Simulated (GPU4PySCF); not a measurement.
Al2(mu-OH)2(OMe)4 (C₄H₁₄Al₂O₆), SMILES C[O][Al]([OH])[O]C.C[O][Al]([OH])[O]C (of the two monomers; the molecule is their bridged dimer), neutral, multiplicity 1. Atoms are numbered in the order given.

```xyz
26

Al     1.3843    -0.1282    -0.0300
Al    -1.3842     0.1252     0.0301
O      0.1068     1.1979     0.0780
H      0.1629     2.0437    -0.3671
O      2.2115    -0.4469     1.4128
C      3.5757    -0.3708     1.7409
H      4.2118    -0.3120     0.8493
H      3.7730     0.5112     2.3617
H      3.8705    -1.2579     2.3121
O      2.2750     0.0045    -1.4676
C      1.8246     0.1636    -2.7895
H      2.3246     1.0197    -3.2568
H      2.0589    -0.7279    -3.3821
H      0.7395     0.3292    -2.8499
O     -0.1066    -1.2007    -0.0768
H     -0.1628    -2.0464     0.3686
O     -2.2762    -0.0069     1.4670
C     -1.8266    -0.1568     2.7902
H     -2.0713     0.7342     3.3792
H     -2.3185    -1.0163     3.2596
H     -0.7400    -0.3109     2.8531
O     -2.2096     0.4421    -1.4143
C     -3.5745     0.3757    -1.7414
H     -3.8701     1.2767    -2.2900
H     -3.7732    -0.4907    -2.3832
H     -4.2091     0.2953    -0.8504
```
Charge 0, spin multiplicity 1.

Geometry: ωB97X-D3(BJ)/def2-TZVP. The isomer is the one that the SMILES or the coordinates give; other isomers of the formula were not compared. Other conformers were not sampled.

Level of theory: TDA-CAM-B3LYP/def2-SVPD (GPU4PySCF).

Vertical excitations. Isolated molecule, no solvent.

| state | energy (eV) | λ (nm) | f | main pairs |
|---|---|---|---|---|
| S1 | 6.53 | 190 | 0.000 | HOMO→LUMO 79 % |
| S2 | 6.57 | 189 | 0.000 | HOMO−1→LUMO 77 % |
| S3 | 6.79 | 183 | 0.000 | HOMO−2→LUMO 79 % |
| S4 | 6.97 | 178 | 0.016 | HOMO−4→LUMO 68 % |
| S5 | 7.00 | 177 | 0.000 | HOMO−3→LUMO 74 % |
| S6 | 7.01 | 177 | 0.007 | HOMO−5→LUMO 78 % |
| S7 | 7.10 | 175 | 0.010 | HOMO−6→LUMO 71 %, HOMO−3→LUMO+2 12 % |
| S8 | 7.21 | 172 | 0.000 | HOMO−7→LUMO 71 % |
| S9 | 7.68 | 161 | 0.063 | HOMO→LUMO+1 74 % |
| S10 | 7.71 | 161 | 0.000 | HOMO−1→LUMO+1 69 % |
| S11 | 7.77 | 159 | 0.042 | HOMO→LUMO+2 53 %, HOMO−1→LUMO+4 14 % |
| S12 | 7.78 | 159 | 0.000 | HOMO−1→LUMO+2 58 %, HOMO→LUMO+4 15 % |
| T1 | 6.38 | 194 | 0 | HOMO→LUMO 73 % |
| T2 | 6.42 | 193 | 0 | HOMO−1→LUMO 70 % |
| T3 | 6.61 | 187 | 0 | HOMO−2→LUMO 72 % |
| T4 | 6.74 | 184 | 0 | HOMO−4→LUMO 58 %, HOMO−2→LUMO+2 10 % |
Triplets are in the Tamm–Dancoff approximation.
